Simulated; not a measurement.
Correlation energies from several functionals, in hartree. Species: Cl2+ [Ne] 3s2 3p3; Pd44+ [He]; Ge2+ [Ar] 3d10 4s2; Ca2+ [Ar]; B+ [He] 2s2. Method: non-relativistic Kohn-Sham, exchange-only B88, spin-polarised, spherical densities, point nucleus; computed with a radial shooting solver on a logarithmic mesh with Libxc functionals. Every spin shell is full or empty, so the densities are truly spherical. Functionals are evaluated on that one density, not self-consistently.

\begin{tabular}{lrrrrr}
functional & Cl2+ & Pd44+ & Ge2+ & Ca2+ & B+ \\ \hline
PW92 & -1.1949 & -0.29203 & -2.7669 & -1.5123 & -0.25195 \\
PZ & -1.1888 & -0.29354 & -2.7634 & -1.5095 & -0.25175 \\
Chachiyo & -1.1709 & -0.29111 & -2.7265 & -1.4864 & -0.24632 \\
LYP & -0.60577 & -0.050068 & -1.4782 & -0.78859 & -0.10692 \\
P86 & -0.63057 & -0.23892 & -1.6553 & -0.84189 & -0.10080 \\
AM05 & -1.0832 & -0.25439 & -2.5511 & -1.3766 & -0.22082 \\
TPSS & -0.55929 & -0.049237 & -1.4587 & -0.74392 & -0.093229 \\
revTPSS & -0.57315 & -0.050999 & -1.4809 & -0.75973 & -0.098525 \\
B95 & -0.65438 & -0.10595 & -1.7607 & -0.87857 & -0.10593 \\
Tao-Mo & -0.50713 & -0.033588 & -1.3900 & -0.68532 & -0.070267 \\
\end{tabular}

Cost: 5 timed runs behind this took 0.1 to 0.26 s of wall time each (median 0.19 s), on one thread (processor not recorded).
